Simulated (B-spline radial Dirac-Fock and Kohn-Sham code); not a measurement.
# At⁴¹⁺: eigenvalues, ΔSCF and the reference

System: the At⁴¹⁺ ion, configuration 1s2 2s2 2p6 3s2 3p6 3d10 4s2 4p6 4d8.

The density-functional columns are spherical, spin-unpolarised Dirac-Kohn-Sham results without Breit or QED terms: −ε is minus the orbital energy of the initial state and ΔSCF the difference of two total energies. The reference in the last column comes from multi-electron Dirac-Fock with separately optimised hole states, Breit and Lamb-shift corrections added in first order. All numbers are from a B-spline atomic structure program, in eV; a selection of levels is shown. The Kohn-Sham columns are given as differences from the reference. For the 1s level of heavy atoms much of the gap between ΔSCF and the reference is the Breit and QED part, -560.2 eV here; for other levels the error of the functional can be larger.

| level | LDA −ε − DF | LDA ΔSCF − DF | Dirac-Fock |
| --- | --- | --- | --- |
| K | -157.1 | +550.7 | 97566.1 |
| L1 | -206.0 | -49.2 | 19339.2 |
| L2 | -144.7 | +50.7 | 18627.6 |
| L3 | -171.9 | -8.1 | 16058.4 |
| M1 | -122.9 | -59.3 | 6136.8 |
| M2 | -100.6 | -33.3 | 5821.6 |
| M3 | -99.1 | -37.8 | 5225.0 |
| N1 | -59.5 | -26.0 | 2658.5 |
| N2 | -45.7 | -11.9 | 2515.5 |
| N3 | -46.3 | -14.7 | 2333.9 |
| N4,5 | -29.9 | +2.3 | 2088.8 |

Values without a named source are computed, but for edge energies of neutral atoms, which are taken from tables.
